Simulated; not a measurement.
The same ligand exchange along the group B, Al, In.

Calculated with an electronic-structure code (gas phase, PBE0-D4/def2-TZVP geometries, no zero-point term in ΔE). CCSD(T)/CBS is the MP2 limit (def2-TZVPP, def2-QZVPP) plus CCSD(T) − MP2 in def2-TZVPP, frozen cores. This one scheme is used for every species. def2 core potentials past Kr. For In outer-core shells are correlated without core-valence functions, which leaves a few kJ/mol of doubt a bond. One conformer a species, not always the lowest.

```json
{"reaction": "`FB(F)S` + `CCO` → `CCOB(F)F` + H₂S", "CCSD/CBS(def2) (eV)": "-0.81", "CCSD(T)/CBS(def2) (eV)": "-0.78"}
{"reaction": "`[F][Al]([F])[SH]` + `CCO` → `CC[O][Al]([F])[F]` + H₂S", "CCSD/CBS(def2) (eV)": "-0.21", "CCSD(T)/CBS(def2) (eV)": "-0.20"}
{"reaction": "`[F][In]([F])[SH]` + `CCO` → `CC[O][In]([F])[F]` + H₂S", "CCSD/CBS(def2) (eV)": "0.74", "CCSD(T)/CBS(def2) (eV)": "0.71"}
```

Largest T1 diagnostic: 0.017, for `CC[O][In]([F])[F]`.

Wall-clock times of runs on species here: PBE0-D4/def2-TZVP vibrational analysis (8 runs), 2.9 s to 4.2 min each. They ran on 2 to 4 threads of various AMD EPYC and Arm Neoverse processors (where recorded). Some shared hosts; development build.
